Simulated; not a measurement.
Reaction (isomerisation): `[CH3][SbH][C](C)=O` → `C[CH]1C[O][SbH]1`

Calculated with an electronic-structure code (gas phase, PBE0-D4/def2-TZVP geometries, no zero-point term in ΔE). CBS: MP2 limit from def2 TZ/QZ plus the TZ coupled-cluster correction, frozen cores. Functionals use def2-TZVPP. B3LYP here is the variant with VWN-RPA as its local correlation; programs differ in this. def2 core potentials past Kr. For Sb outer-core shells are correlated without core-valence functions, which leaves a few kJ/mol of doubt a bond. One conformer a species, not always the lowest.

`[CH3][SbH][C](C)=O`:

Cartesian coordinates in Å:
```
C -0.961 -1.609 -1.402
Sb 0.462 -1.377 0.191
C 0.387 0.857 0.053
C 0.999 1.619 1.191
O -0.093 1.388 -0.908
H -1.278 -0.610 -1.704
H -0.484 -2.114 -2.241
H -1.814 -2.194 -1.062
H -0.702 -1.330 1.447
H 0.860 2.693 1.058
H 2.067 1.384 1.241
H 0.557 1.292 2.136
```

`C[CH]1C[O][SbH]1`:

Cartesian coordinates in Å:
```
C -0.500 -0.179 1.466
C -0.284 -0.407 -0.014
C 1.065 0.101 -0.547
O 0.806 1.401 -1.074
Sb -1.160 1.132 -1.287
H -1.524 -0.409 1.772
H 0.171 -0.815 2.055
H -0.292 0.858 1.747
H -0.513 -1.433 -0.304
H 1.437 -0.561 -1.342
H 1.838 0.167 0.230
H -1.043 0.146 -2.703
```

```json
{"level": "PBE-D4", "ΔE (kJ/mol)": "31.1", "difference from CCSD(T)/CBS": "15.8"}
{"level": "r2SCAN-D4", "ΔE (kJ/mol)": "30.7", "difference from CCSD(T)/CBS": "15.4"}
{"level": "PBE0-D4", "ΔE (kJ/mol)": "20.8", "difference from CCSD(T)/CBS": "5.5"}
{"level": "B3LYP-D4", "ΔE (kJ/mol)": "35.8", "difference from CCSD(T)/CBS": "20.5"}
{"level": "ωB97X-V", "ΔE (kJ/mol)": "16.0", "difference from CCSD(T)/CBS": "0.7"}
{"level": "ωB97M-V", "ΔE (kJ/mol)": "21.4", "difference from CCSD(T)/CBS": "6.1"}
{"level": "B2PLYP", "ΔE (kJ/mol)": "31.1", "difference from CCSD(T)/CBS": "15.8"}
{"level": "PBE", "ΔE (kJ/mol)": "33.7", "difference from CCSD(T)/CBS": "18.4"}
{"level": "r2SCAN", "ΔE (kJ/mol)": "31.2", "difference from CCSD(T)/CBS": "15.9"}
{"level": "PBE0", "ΔE (kJ/mol)": "22.8", "difference from CCSD(T)/CBS": "7.5"}
{"level": "B3LYP", "ΔE (kJ/mol)": "39.9", "difference from CCSD(T)/CBS": "24.6"}
{"level": "HF/def2-TZVPP", "ΔE (kJ/mol)": "38.3", "difference from CCSD(T)/CBS": "23.0"}
{"level": "MP2/def2-TZVPP", "ΔE (kJ/mol)": "14.7", "difference from CCSD(T)/CBS": "-0.6"}
{"level": "SCS-MP2/def2-TZVPP", "ΔE (kJ/mol)": "17.1", "difference from CCSD(T)/CBS": "1.8"}
{"level": "CCSD/def2-TZVPP", "ΔE (kJ/mol)": "20.2", "difference from CCSD(T)/CBS": "4.9"}
{"level": "CCSD(T)/def2-TZVPP", "ΔE (kJ/mol)": "21.6", "difference from CCSD(T)/CBS": "6.3"}
{"level": "HF/def2-QZVPP", "ΔE (kJ/mol)": "35.9", "difference from CCSD(T)/CBS": "20.6"}
{"level": "MP2/def2-QZVPP", "ΔE (kJ/mol)": "10.3", "difference from CCSD(T)/CBS": "-5.0"}
{"level": "SCS-MP2/def2-QZVPP", "ΔE (kJ/mol)": "13.2", "difference from CCSD(T)/CBS": "-2.1"}
{"level": "HF/CBS(def2)", "ΔE (kJ/mol)": "35.5", "difference from CCSD(T)/CBS": "20.2"}
{"level": "MP2/CBS(def2)", "ΔE (kJ/mol)": "8.4", "difference from CCSD(T)/CBS": "-6.9"}
{"level": "CCSD/CBS(def2)", "ΔE (kJ/mol)": "14.0", "difference from CCSD(T)/CBS": "-1.3"}
{"level": "CCSD(T)/CBS", "ΔE (kJ/mol)": "15.3", "difference from CCSD(T)/CBS": "0"}
```

Largest T1 diagnostic among the species: 0.015.

The D4 term adds −4.1 kJ/mol with B3LYP and −2.0 kJ/mol with PBE0; it sums over pairs of atoms, weighted by their polarisabilities, and B3LYP, whose exchange is more repulsive, gets the larger term. In def2-TZVPP, CCSD(T) changes the Hartree–Fock value by −16.6 kJ/mol (the triples alone add +1.4 kJ/mol) and MP2 changes it by −23.5 kJ/mol. From PBE to PBE0 (25 % exact exchange), in def2-TZVPP and without D4, ΔE moves by −10.9 kJ/mol.

CCSD(T)/CBS has its own doubt, a few kJ/mol and more with outer-core shells, so smaller differences from it don't rank the levels.

Wall times of runs on species here (12 atoms): PBE-D4/def2-TZVPP single point (2 runs), 2.1 to 3.9 s each; r2SCAN-D4/def2-TZVPP single point (2 runs), 3.1 to 7.5 s each; B3LYP-D4/def2-TZVPP single point (2 runs), 3.7 to 8 s each; wB97M-V/def2-TZVPP single point (2 runs), 7.5 to 19 s each; MP2/def2-QZVPP single point (2 runs), 20 to 56 s each; CCSD(T)/def2-TZVPP single point (2 runs), 1.7 to 7.9 min each. They ran on 4 threads of Arm Neoverse V1 or Intel Xeon 6975P-C. The hosts were shared, and the program was a development build.
